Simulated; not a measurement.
Results of a calculation; reference values are marked as such.
All-electron atom: Ni II in [Ar] 3d7 4d2 (not the ground configuration).

Level of theory: scalar-relativistic Kohn-Sham, LDA (Slater exchange, VWN5 correlation), spin-polarised, spherical densities, finite nucleus; open shells are filled with parallel spins first; Fermi nuclear charge, rms radius 3.7757 fm (a radial shooting solver on a logarithmic mesh with Libxc functionals).

Energy parts (Ry):
part                       energy
total                 -3033.08684
kinetic                3073.99550
electron-nucleus      -7239.17733
Hartree                1252.16884
exchange-correlation   -120.07384

Orbitals (lengths in bohr, moments of r in powers of bohr):
| orbital | occ. | eigenvalue (Ry) | <r> | <r^2> |
|---|---|---|---|---|
| 1s up | 1 | -604.1974 | 0.05418 | 0.003947 |
| 1s down | 1 | -604.1958 | 0.05417 | 0.003947 |
| 2s up | 1 | -73.95979 | 0.2456 | 0.07117 |
| 2s down | 1 | -73.81514 | 0.2453 | 0.07102 |
| 2p up | 3 | -63.97132 | 0.2157 | 0.05712 |
| 2p down | 3 | -63.85995 | 0.2154 | 0.05695 |
| 3s up | 1 | -10.07280 | 0.7362 | 0.6255 |
| 3s down | 1 | -9.80835 | 0.7387 | 0.6299 |
| 3p up | 3 | -7.17238 | 0.7692 | 0.6966 |
| 3p down | 3 | -6.91422 | 0.7732 | 0.7044 |
| 3d up | 5 | -2.52523 | 0.8966 | 1.024 |
| 3d down | 2 | -2.27963 | 0.9156 | 1.073 |
| 4d up | 2 | -0.43073 | 4.276 | 20.96 |
| 4d down | 0 | -0.33143 | 4.721 | 25.84 |

The highest occupied level is 4d up at -5.860 eV. The density falls to 0.001 e/bohr^3 at r = 5.25 bohr. Summed over all electrons, <r^2> = 55.14 bohr^2, which gives a Langevin (diamagnetic) susceptibility term of -43.7 x 10^-6 cm^3/mol.

Run on one thread of a shared host, so times are rough (Arm Neoverse N1): 0.19 s of CPU time, 0.2 s wall, 15 iterations on 2259 mesh points.
